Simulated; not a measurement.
Input:

Input:
```yaml
crystal:
  periodic: [false, false, false]
  atoms:
    - {symbol: Cl, position_ang: [-0.00000000, -0.00000000, -1.39210320]}
    - {symbol: Br, position_ang: [0.00000000, 0.00000000, 0.67616441]}
basis:
  gaussian:
    orbitals: def2-TZVPD
hamiltonian:
  xc: {name: LC-wPBE}
total_charge: 1
magnetization: {spin_polarized: true, initial_magnetization: 1}
output: {forces: true}
```

Predict the final energy.

-3033.45732 Eh (LC-wPBE/def2-TZVPD). The basis has 103 functions.
